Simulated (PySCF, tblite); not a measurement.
Isomers of C6H13FOSi2, one GFN2-xTB conformer each. Single-point energies are computed at PBE0/pcSseg-1 (PySCF, gas phase, no added dispersion term), electronic only.

Question: Rank them by PBE0/pcSseg-1 energy, lowest first (kJ/mol).
A. `[CH:1]#[C:2][C@@H:3]([F:4])[CH2:5][C@@H:6]([SiH3:7])[CH2:8][O:9][SiH3:10]` with C2–C3–C5–C6 -51°, C3–C5–C6–Si7 177°, C5–C6–C8–O9 -155°, C6–C8–O9–Si10 -168°
B. `[CH2:1]=[CH:2][C@@H:3]([F:4])/[C:5](=[CH:6]\[SiH3:7])[CH2:8][O:9][SiH3:10]` with C1–C2–C3–F4 136°, C2–C3–C5–C6 -93°, C3–C5–C8–O9 -155°, C5–C8–O9–Si10 72°
C. `[CH2:1]=[CH:2][Si@@H:3]1[C@@H:4]([CH2:5][F:6])[CH2:7][Si@H:8]1[O:9][CH3:10]` with C1–C2–Si3–C4 -138°, Si3–C4–C5–F6 -62°, C7–Si8–O9–C10 179°, C2–Si3–C4–C5 103°, Si3–C4–C7–Si8 18°, C4–C7–Si8–O9 -134°, C2–Si3–Si8–C7 120°
D. `[CH3:1][O:2][C@@H:3]1[CH:4]=[C:5]([SiH2:6][CH3:7])[C@@H:8]([F:9])[SiH2:10]1` with C1–O2–C3–C4 -64°, C4–C5–Si6–C7 -137°, O2–C3–C4–C5 -92°, C4–C5–C8–F9 -141°, C5–C8–Si10–C3 23°, O2–C3–Si10–C8 95°
E. `[CH3:1][CH2:2][O:3][C@@H:4]([F:5])[Si@H:6]1[CH2:7][CH:8]=[CH:9][SiH2:10]1` with C1–C2–O3–C4 -81°, C2–O3–C4–F5 73°, O3–C4–Si6–C7 -169°
F. `[CH2:1]=[CH:2][C@@H:3]1[C@@H:4]([F:5])[CH2:6][CH2:7][Si@H:8]1[O:9][SiH3:10]` with C1–C2–C3–C4 -136°, C7–Si8–O9–Si10 136°, C2–C3–C4–F5 74°, C3–C4–C6–C7 51°, C4–C6–C7–Si8 -34°, C6–C7–Si8–O9 -108°

Answer: F (0.0), C (193.8), E (214.2), D (268.2), B (284.6), A (354.2).

As drawn, the lowest has a C=C bond outside aromatic rings, which the highest lacks; the highest has a C≡C bond, which the lowest lacks. GFN2-xTB itself gives, in the same order: 0.0, 323.0, 363.6, 354.9, 233.2, 261.4. Both levels put the same isomer lowest; measured from each level's own lowest isomer, the values differ by up to 149.4 kJ/mol (CCO[C@@H](F)[Si@H]1CC=C[SiH2]1: 363.6 against 214.2).

Question: Which frontier levels, dipoles and rotational constants go with these structures?

Answer: 
```json
{"SMILES": "C=C[C@@H]1[C@@H](F)CC[Si@H]1O[SiH3]", "HOMO (eV, PBE0/pcSseg-1)": "-6.93", "LUMO (eV)": "0.07", "dipole (D)": "2.00", "A, B, C (MHz)": "1247, 657.0, 503.8"}
{"SMILES": "C=C[Si@@H]1[C@@H](CF)C[Si@H]1OC", "HOMO (eV, PBE0/pcSseg-1)": "-6.94", "LUMO (eV)": "-0.47", "dipole (D)": "2.41", "A, B, C (MHz)": "1180, 616.4, 448.8"}
{"SMILES": "CCO[C@@H](F)[Si@H]1CC=C[SiH2]1", "HOMO (eV, PBE0/pcSseg-1)": "-7.47", "LUMO (eV)": "-0.24", "dipole (D)": "1.68", "A, B, C (MHz)": "1931, 520.2, 485.2"}
{"SMILES": "CO[C@@H]1C=C([SiH2]C)[C@@H](F)[SiH2]1", "HOMO (eV, PBE0/pcSseg-1)": "-7.30", "LUMO (eV)": "-0.67", "dipole (D)": "2.07", "A, B, C (MHz)": "1399, 643.6, 502.4"}
{"SMILES": "C=C[C@@H](F)/C(=C\\[SiH3])CO[SiH3]", "HOMO (eV, PBE0/pcSseg-1)": "-7.54", "LUMO (eV)": "-0.96", "dipole (D)": "2.31", "A, B, C (MHz)": "1097, 671.6, 499.4"}
{"SMILES": "C#C[C@@H](F)C[C@@H]([SiH3])CO[SiH3]", "HOMO (eV, PBE0/pcSseg-1)": "-8.08", "LUMO (eV)": "0.20", "dipole (D)": "1.13", "A, B, C (MHz)": "1244, 537.7, 452.8"}
```

Question: What happens when harmonic zero-point energies from GFN2-xTB frequencies are added?

Answer: 
```tsv
SMILES	ZPE (kJ/mol)	electronic (kJ/mol)	with ZPE (kJ/mol)
C=C[C@@H]1[C@@H](F)CC[Si@H]1O[SiH3]	449.8	0.0	0.0
C=C[Si@@H]1[C@@H](CF)C[Si@H]1OC	456.3	193.8	200.2
CCO[C@@H](F)[Si@H]1CC=C[SiH2]1	451.5	214.2	215.9
CO[C@@H]1C=C([SiH2]C)[C@@H](F)[SiH2]1	442.3	268.2	260.7
C=C[C@@H](F)/C(=C\[SiH3])CO[SiH3]	429.8	284.6	264.6
C#C[C@@H](F)C[C@@H]([SiH3])CO[SiH3]	431.2	354.2	335.6
```

The zero-point energies span 26.5 kJ/mol. The order is unchanged.

Wall times with 23 atoms in the input: PBE0/pcSseg-1 NMR shielding in PySCF (6 runs), 91 s to 2.5 min each. They ran on one thread of Arm Neoverse N1 or Arm Neoverse V1. The times give a sense of scale. The hosts were shared with other jobs.
